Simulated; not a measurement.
Results of a calculation; reference values are marked as such.
Ionisation ladder of praseodymium, from Pr22+ to Pr43+. Each ion is in the ground configuration listed by NIST, and IE = E(next ion) - E(this ion). Level of theory: non-relativistic Kohn-Sham, LDA (Slater exchange, Perdew-Wang correlation), spin-unpolarised, spherical densities, point nucleus; relativity is left out, which matters for an element this heavy (a radial shooting solver on a logarithmic mesh with Libxc functionals).

species,configuration,E (hartree),"IE, Delta-SCF (eV)",-e(HOMO) (eV),HOMO,"IE, NIST (eV)",kind,error (eV)
Pr22+,[Kr] 4d1,-8709.6310,664.14,645.53,4d,663,theory,+1.1
Pr23+,[Kr],-8685.2245,801.37,782.43,4p,803,theory,-1.6
Pr24+,[Ar] 3d10 4s2 4p5,-8655.7746,839.51,820.38,4p,840,theory,-0.5
Pr25+,[Ar] 3d10 4s2 4p4,-8624.9232,878.01,858.70,4p,880,theory,-2.0
Pr26+,[Ar] 3d10 4s2 4p3,-8592.6569,916.83,897.37,4p,920,theory,-3.2
Pr27+,[Ar] 3d10 4s2 4p2,-8558.9638,955.92,936.34,4p,985,theory,-29.1
Pr28+,[Ar] 3d10 4s2 4p1,-8523.8346,995.15,975.52,4p,1028,theory,-32.8
Pr29+,[Ar] 3d10 4s2,-8487.2633,1091.1,1071.6,4s,1124,theory,-32.9
Pr30+,[Ar] 3d10 4s1,-8447.1645,1129.4,1110.6,4s,1170,semi-emp.,-40.5
Pr31+,[Ar] 3d10,-8405.6603,2031.0,1984.8,3d,2019,theory,+12.0
Pr32+,[Ar] 3d9,-8331.0229,2124.3,2077.4,3d,2108,theory,+16.3
Pr33+,[Ar] 3d8,-8252.9555,2219.2,2171.5,3d,2202,theory,+17.2
Pr34+,[Ar] 3d7,-8171.4030,2315.5,2267.1,3d,2304,theory,+11.5
Pr35+,[Ar] 3d6,-8086.3110,2413.2,2364.1,3d,2400,theory,+13.2
Pr36+,[Ar] 3d5,-7997.6260,2512.5,2462.6,3d,2501,theory,+11.5
Pr37+,[Ar] 3d4,-7905.2950,2613.1,2562.5,3d,2628,theory,-14.9
Pr38+,[Ar] 3d3,-7809.2661,2715.1,2663.9,3d,2729,theory,-13.9
Pr39+,[Ar] 3d2,-7709.4883,2818.5,2766.6,3d,2838,theory,-19.5
Pr40+,[Ar] 3d1,-7605.9121,2923.1,2870.6,3d,2941,theory,-17.9
Pr41+,[Ar],-7498.4891,3205.3,3159.2,3p,3227,theory,-21.7
Pr42+,[Ne] 3s2 3p5,-7380.6966,3297.8,3251.4,3p,3319,theory,-21.2
Pr43+,[Ne] 3s2 3p4,-7259.5048,3390.9,3344.2,3p,3419,theory,-28.1

Reference values: NIST Atomic Spectra Database (exp. = measured, semi-emp. = semi-empirical, theory = theoretical value adopted there). The ionisation energy per charge of the ion left behind rises most, in proportion, at Pr31+ ([Ar] 3d10), from 36.432 to 63.468 eV. Relativity is left out here, which matters for elements this heavy. Spin polarisation and multiplet splitting are left out, so open shells lie too high by an amount that depends on their filling.

Beside tabulated values, note that spin-unpolarised runs miss the spin-polarisation part of the exchange energy of open shells.

Time and hardware: 23 timed runs behind this took 0.06 to 0.1 s of wall time each (median 0.08 s), on one thread (processor not recorded).
